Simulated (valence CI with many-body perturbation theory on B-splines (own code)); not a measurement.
**Db⁵⁶⁺: what each term of the Hamiltonian does**

Calculated by configuration interaction combined with many-body perturbation theory (CI+MBPT): three valence electrons over a frozen Dirac-Fock core [Kr] 4d10, radial functions for each j: 8 s, 8 p, 9 d, 9 f, 6 g, 3 h, 2 i, with the one-electron correlation potential Σ1 (screened to all orders), the two-electron term Σ2, the three-electron term Σ3, Breit, model QED; selected single and double excitations, second order for the rest, scaled by the run's own slope (own B-spline code, finite nucleus).

No measured spectrum was set against this ion. As an estimate, large intervals hold to a few tenths of a per cent, small ones and those within an open d or f shell to about a per cent. Core correlation moves these levels by up to 9700 cm⁻¹, and in measured spectra 5 to 20 % of such shifts remained as error; rates that hang on mixing are uncertain with them. Only levels of the ground parity were solved; by the run's estimate the other parity begins above the list, which can be wrong where configurations are misplaced. The start configuration was taken from a lighter ion of the sequence.

Each rung adds one term. CI alone is the Dirac-Coulomb CI over the frozen core; QED comes last and gives the full result, which names the levels. Energies are above (4f5/2^3) J=9/2 on the same rung, in cm⁻¹.

Levels are named by their leading jj configuration (3d3/2^4 stands for four electrons in 3d with j = 3/2), which in mixed levels can hold well under half, so a name can repeat and another be missing. Letters in brackets count levels of one name in rising energy.

| Level | CI alone | + Σ1 | + Σ2 | + Σ3 | + Breit | Full |
| --- | --- | --- | --- | --- | --- | --- |
| (4f5/2^3) J=3/2 | 73693 | 73778 | 68788 | 69461 | 73364 | 73373 |
| (4f5/2^3) J=5/2 | 122242 | 122404 | 116884 | 117192 | 121390 | 121421 |
| (4f5/2^2 4f7/2) J=11/2 [a] | 237636 | 239234 | 241610 | 241752 | 233897 | 234790 |
| (4f5/2^2 4f7/2) J=9/2 [a] | 275586 | 277207 | 278091 | 277901 | 271184 | 272067 |
| (4f5/2^2 4f7/2) J=13/2 | 307530 | 309243 | 309914 | 310081 | 298470 | 299392 |
| (4f5/2^2 4f7/2) J=5/2 [a] | 303452 | 305121 | 303397 | 303615 | 299959 | 300856 |
| (4f5/2^2 4f7/2) J=3/2 [a] | 304595 | 306267 | 304503 | 305657 | 302759 | 303657 |
| (4f5/2^2 4f7/2) J=7/2 [a] | 308193 | 309868 | 309303 | 309077 | 303402 | 304300 |
| (4f5/2^2 4f7/2) J=15/2 | 345409 | 347155 | 345917 | 346129 | 332105 | 333025 |
| (4f5/2^2 4f7/2) J=7/2 [b] | 342594 | 344337 | 341194 | 341419 | 337885 | 338805 |
| (4f5/2^2 4f7/2) J=5/2 [b] | 363142 | 364862 | 359660 | 360388 | 358196 | 359088 |
| (4f5/2^2 4f7/2) J=1/2 | 363787 | 365526 | 360396 | 361584 | 358387 | 359288 |
| (4f5/2^2 4f7/2) J=3/2 [b] | 364609 | 366335 | 361249 | 362179 | 359352 | 360248 |
| (4f5/2^2 4f7/2) J=11/2 [b] | 371671 | 373425 | 369488 | 370395 | 361400 | 362310 |
| (4f5/2^2 4f7/2) J=9/2 [b] | 400966 | 402829 | 397234 | 397506 | 390008 | 390965 |
| (4f5/2 4f7/2^2) J=13/2 [a] | 505511 | 508700 | 512463 | 512619 | 496729 | 498492 |
| (4f5/2^2 4f7/2) J=7/2 [c] | 511635 | 513760 | 505057 | 505653 | 501562 | 502613 |
| (4f5/2 4f7/2^2) J=9/2 [a] | 543557 | 546812 | 548820 | 548566 | 535360 | 537142 |
| (4f5/2 4f7/2^2) J=15/2 | 559000 | 562303 | 564233 | 564506 | 544956 | 546759 |
| (4f5/2 4f7/2^2) J=11/2 [a] | 556626 | 559896 | 562147 | 561712 | 546652 | 548435 |
| (4f5/2 4f7/2^2) J=7/2 [a] | 556700 | 559945 | 560746 | 560447 | 549088 | 550859 |
| (4f5/2 4f7/2^2) J=3/2 [a] | 564360 | 567643 | 568031 | 569123 | 559316 | 561101 |
| (4f5/2 4f7/2^2) J=5/2 [a] | 588722 | 592046 | 592182 | 592719 | 581611 | 583407 |
| (4f5/2 4f7/2^2) J=9/2 [b] | 592919 | 596208 | 594256 | 594694 | 583156 | 584929 |
| (4f5/2 4f7/2^2) J=1/2 | 607174 | 610512 | 608567 | 610207 | 600371 | 602164 |
| (4f5/2 4f7/2^2) J=11/2 [b] | 614421 | 617795 | 616828 | 617249 | 601401 | 603214 |
| (4f5/2 4f7/2^2) J=13/2 [b] | 620668 | 624014 | 623333 | 624461 | 606421 | 608214 |
| (4f5/2 4f7/2^2) J=17/2 | 635179 | 638539 | 637089 | 637504 | 614925 | 616723 |
| (4f5/2 4f7/2^2) J=3/2 [b] | 631510 | 634882 | 630664 | 631581 | 621746 | 623546 |
| (4f5/2 4f7/2^2) J=5/2 [b] | 643420 | 646789 | 643512 | 643628 | 634663 | 636451 |
| (4f5/2 4f7/2^2) J=7/2 [b] | 666182 | 669433 | 662385 | 662871 | 653948 | 655653 |

(1) How does the ionisation energy move along the ladder, and which term matters most?

Results:

(1) CI alone 3335.7, + Σ1 3339.8, + Σ2 3347.6, + Σ3 3347.6, + Breit 3346.0, + QED 3346.3 eV. The largest step is Σ2, 7.8 eV.

Timing: the run behind this needed 75 s of wall time on one thread of Intel Xeon at 2.3 GHz. The host was shared, so the time is rough.
